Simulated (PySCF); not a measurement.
C2H12O2SSi3.
Bonds: C1–S2, S2–O3 (double), S2–O4 (double), S2–C5, C5–Si6, C5–Si7, C5–Si8. Hydrogens: H9, H10, H11 on C1; H12, H13, H14 on Si6; H15, H16, H17 on Si7; H18, H19, H20 on Si8.

The same species was optimised twice, with GFN2-xTB and with PBE0-D3(BJ)/def2-SVP (PySCF), and the same property calculations (PySCF, gas phase) were run on both structures.

| coordinate | GFN2-xTB | PBE0-D3(BJ)/def2-SVP | change |
| --- | --- | --- | --- |
| C1–S2 (Å) | 1.826 | 1.783 | -0.043 |
| S2–C5 (Å) | 1.765 | 1.789 | +0.024 |
| S2=O4 (Å) | 1.442 | 1.464 | +0.022 |
| S2=O3 (Å) | 1.447 | 1.465 | +0.018 |
| C5–Si6 (Å) | 1.909 | 1.920 | +0.011 |
| C5–Si7 (Å) | 1.889 | 1.899 | +0.010 |
| C5–Si8 (Å) | 1.905 | 1.906 | +0.001 |
| S2–C5–Si8 (°) | 100.8 | 109.1 | +8.3 |
| Si7–C5–Si8 (°) | 118.2 | 112.0 | -6.2 |
| Si6–C5–Si7 (°) | 112.9 | 106.9 | -6.0 |
| S2–C5–Si6 (°) | 99.6 | 105.3 | +5.7 |
| S2–C5–Si7 (°) | 109.9 | 114.3 | +4.4 |
| Si6–C5–Si8 (°) | 113.0 | 108.8 | -4.2 |
| C1–S2–C5 (°) | 111.2 | 107.2 | -4.0 |
| O3–S2–O4 (°) | 116.8 | 120.0 | +3.2 |
| C1–S2–C5–Si6 (°) | 158 | 160 | +2 |

Rotational constants: A = 1123, B = 971.4, C = 959.4 MHz (GFN2-xTB) against A = 1158, B = 912.8, C = 902.6 MHz (PBE0-D3(BJ)/def2-SVP). Point groups within 0.08 Å: C1 and C1.

On the GFN2-xTB structure: HOMO (eV) -8.45 [PBE0/pcSseg-1]; LUMO (eV) -0.13 [PBE0/pcSseg-1]; dipole (D) 3.47 [PBE0/pcSseg-1]; GIAO shielding of C1 (ppm) 140.9 [PBE0/pcSseg-1]; GIAO shielding of S2 (ppm) 189.3 [PBE0/pcSseg-1]; GIAO shielding of O3/O4 (mean) (ppm) 98.2 [PBE0/pcSseg-1]; GIAO shielding of C5 (ppm) 150.7 [PBE0/pcSseg-1]; GIAO shielding of Si6/Si7/Si8 (mean) (ppm) 422.4 [PBE0/pcSseg-1].

**Question.** What do these properties become on the PBE0-D3(BJ)/def2-SVP structure?

**Answer.** 
| property | level | on GFN2-xTB | on PBE0-D3(BJ)/def2-SVP | change |
| --- | --- | --- | --- | --- |
| HOMO (eV) | PBE0/pcSseg-1 | -8.45 | -8.47 | -0.02 |
| LUMO (eV) | PBE0/pcSseg-1 | -0.13 | -0.21 | -0.08 |
| dipole (D) | PBE0/pcSseg-1 | 3.47 | 3.74 | +0.27 |
| energy, GFN2-xTB geometry as zero (kcal/mol) | PBE0/pcSseg-1 | 0.0 | -8.5 | -8.5 |
| GIAO shielding of C1 (ppm) | PBE0/pcSseg-1 | 140.9 | 141.1 | +0.2 |
| GIAO shielding of S2 (ppm) | PBE0/pcSseg-1 | 189.3 | 186.4 | -2.9 |
| GIAO shielding of O3/O4 (mean) (ppm) | PBE0/pcSseg-1 | 98.2 | 93.4 | -4.8 |
| GIAO shielding of C5 (ppm) | PBE0/pcSseg-1 | 150.7 | 155.5 | +4.8 |
| GIAO shielding of Si6/Si7/Si8 (mean) (ppm) | PBE0/pcSseg-1 | 422.4 | 415.6 | -6.8 |

The heavy atoms differ by 0.119 Å rms after alignment. Among bonds between heavy atoms C1–S2 changes most (-0.043 Å). Changes are differences of the printed values. Neither structure is proved a minimum here.

The values belong to the conformer `[CH3:1][S:2](=[O:3])(=[O:4])[C:5]([SiH3:6])([SiH3:7])[SiH3:8]`: C1–S2–C5–Si6 160°.

Wall times with 20 atoms in the input: PBE0/pcSseg-1 NMR shielding (2 runs), 65 to 93 s each; PBE0-D3(BJ)/def2-SVP geometry optimisation, 7.5 min. They ran on one thread of Arm Neoverse N1 or Arm Neoverse V2. This isn't a like-for-like benchmark. The hosts were shared with other jobs, which can slow a run.
